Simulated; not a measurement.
Program: an electronic-structure code.

The input (input.yaml):

```yaml
crystal:
  periodic: [false, false, false]
  atoms:
    - { symbol: B, position_ang: [-0.079167, -0.5134, 0.000688] }
    - { symbol: H, position_ang: [-0.253527, -1.042469, 1.068108] }
    - { symbol: Cl, position_ang: [1.572127, -0.06268, -0.463085] }
    - { symbol: O, position_ang: [-1.049424, -0.263952, -0.883216] }
    - { symbol: H, position_ang: [-1.922461, -0.51958, -0.56459] }
    - { symbol: Cl, position_ang: [0.072964, 2.497226, 1.651088] }
    - { symbol: H, position_ang: [0.976087, 1.909856, 0.939206] }
basis:
  gaussian: { orbitals: def2-SVP }
hamiltonian:
  xc: pbe0
  dispersion: d4
neb:
  order_check: false
  images: 5
  f_tol: 0.03
  max_iterations: 8
  spring: 0.5
  final_atoms:
    - { symbol: B, position_ang: [-0.18325226, 0.72940527, -0.53410006] }
    - { symbol: H, position_ang: [0.62169295, -0.5857091, 2.44162875] }
    - { symbol: Cl, position_ang: [1.23506447, -0.11327052, -1.16320392] }
    - { symbol: O, position_ang: [-1.40526302, 0.18784118, -0.60360487] }
    - { symbol: H, position_ang: [-1.41340566, -0.68368851, -1.01527436] }
    - { symbol: Cl, position_ang: [-0.00286941, 2.31106224, 0.19609304] }
  initial_path: idpp
```

Run as:

```bash
$ dft run input.yaml --threads 1 --pin off --max-ram 2048MiB --backend cpu --events-out ev --progress --plain --runs-dir out
```

Task: Does this input run?

Result: The input was rejected before any iteration.

```
Error: invalid value for `neb.final_atoms`: lists 6 atoms but crystal.atoms has 7 — the final endpoint must contain the same atoms in the same order
```

The PBE0-D4/def2-SVP path search behind this (7 atoms in its input) lasted 0.03 s of wall time on one thread of Intel Xeon Platinum 8259CL (Skylake/Cascade Lake). The host was shared, so the time is rough. The program was a development build.
